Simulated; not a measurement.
Values are calculated unless marked as measured or tabulated.
Problem. Ionisation of Hs2+, [Rn] 5f14 6d5 7s1, to Hs3+, [Rn] 5f14 6d4 7s1, under several functionals. Scalar-relativistic Kohn-Sham, spin-polarised, spherical densities, point nucleus; open shells are filled with parallel spins first (spin-orbit coupling, left out, can overturn this in heavy ions); a radial shooting solver on a logarithmic mesh with Libxc functionals. The NIST Atomic Spectra Database gives 29.3 eV (semi-empirical). Rank these functionals by the error of their Delta-SCF ionisation energy: PW91; exchange-only PBE; revPBE; PBE; SOGGA; exchange-only LDA; HCTH/407; exchange-only B88.

Solution. From best to worst: exchange-only B88 28.912 eV (-0.388); exchange-only PBE 28.886 eV (-0.414); revPBE 29.728 eV (+0.428); SOGGA 29.734 eV (+0.434); exchange-only LDA 28.866 eV (-0.434); PBE 29.764 eV (+0.464); PW91 29.823 eV (+0.523); HCTH/407 30.236 eV (+0.936). Open shells are spherical and high-spin; term and fine-structure splittings are not resolved. Spin-orbit splitting is averaged out at the scalar-relativistic level.

Timing: 16 timed runs behind this took 0.37 to 0.47 s of wall time each (median 0.4 s), on one thread (processor not recorded).
